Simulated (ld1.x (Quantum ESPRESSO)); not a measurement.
## Logarithmic derivatives: Fm, TM

- Element: fermium (Fm)
- Generator: ld1.x (Quantum ESPRESSO) 7.5
- Type: norm-conserving Troullier–Martins (Kleinman–Bylander form)
- Functional: LDA (PZ)
- Relativity: scalar-relativistic
- Frozen core: [Xe] 4f14 5d10
- Valence charge: 22
- Reference configuration: 5f12 6s2 6p6 6d0 7s1.5 7p0 (charge +0.5)
- Partial waves: 6p (bound): rc 2.70 bohr; 6d (bound, empty): rc 3.75 bohr; 5f (bound): rc 1.20 bohr; 6s (bound): rc 1.75 bohr
- Local potential: the s channel
- Core correction: none

Occupied shells without a wave of their own: 7s. They enter only through the test configuration that unscreens the potential.

The phase is arctan(r·u′/u) with u = r·R(r), unwrapped; energies in Ry, scanned from -7 to 5 Ry. A pole is an energy at which the radial function vanishes at the test radius. The pseudo phase is shifted by a multiple of π to meet the all-electron one at the reference energy, and phase errors are pseudo minus all-electron; the curves can meet again beyond the range given. Levels narrower than the energy grid can be missing from the lists of poles.

```tsv
channel	radius (bohr)	reference energy (Ry)	poles, all-electron	poles, pseudo	unbroken range about the reference energy with phases within 0.05 rad	phase error 1 Ry above the reference energy (rad)
s	4.06	-4.68	0.04, 3.61	-0.12, 2.85	below -0.9	-0.000
p	4.06	-2.09	-2.08, 1.02	-2.08, 0.92, 4.38	below -0.3	-0.001
d	4.06	-0.25	0.02, 2.64	0.03, 2.70	below 1.0	+0.012
f	4.06	-0.62	-0.61, 1.76	-0.61, 1.74, 4.99	below 2.9	-0.004
```

The potential misses its own reference levels by up to 0.7 eV.

Phases in the f channel:

```csv
E (Ry),all-electron,pseudo
-7.00,1.479,1.479
-6.74,1.477,1.477
-6.48,1.475,1.475
-6.22,1.474,1.474
-5.96,1.471,1.471
-5.70,1.469,1.469
-5.44,1.467,1.467
-5.18,1.464,1.464
-4.92,1.462,1.462
-4.66,1.459,1.459
-4.40,1.456,1.456
-4.14,1.452,1.452
-3.88,1.449,1.449
-3.62,1.445,1.445
-3.36,1.440,1.440
-3.10,1.435,1.435
-2.84,1.429,1.429
-2.58,1.423,1.423
-2.32,1.416,1.416
-2.06,1.407,1.407
-1.80,1.397,1.397
-1.54,1.385,1.385
-1.28,1.369,1.369
-1.02,1.348,1.348
-0.76,1.311,1.311
-0.50,-1.822,-1.822
-0.24,-1.887,-1.887
0.02,-1.974,-1.975
0.28,-2.152,-2.154
0.54,-2.669,-2.679
0.80,-3.844,-3.860
1.06,-4.382,-4.389
1.32,-4.569,-4.574
1.58,-4.665,-4.669
1.84,-4.731,-4.735
2.10,-4.787,-4.793
2.36,-4.850,-4.859
2.62,-4.941,-4.959
2.88,-5.131,-5.183
3.14,-5.853,-6.110
3.40,-7.217,-7.315
3.66,-7.569,-7.597
3.92,-7.689,-7.703
4.18,-7.752,-7.760
4.44,-7.792,-7.798
4.70,-7.822,-7.827
4.96,-7.847,-7.851
```

Timing: the run behind this took 4.8 s on one thread (processor not recorded).
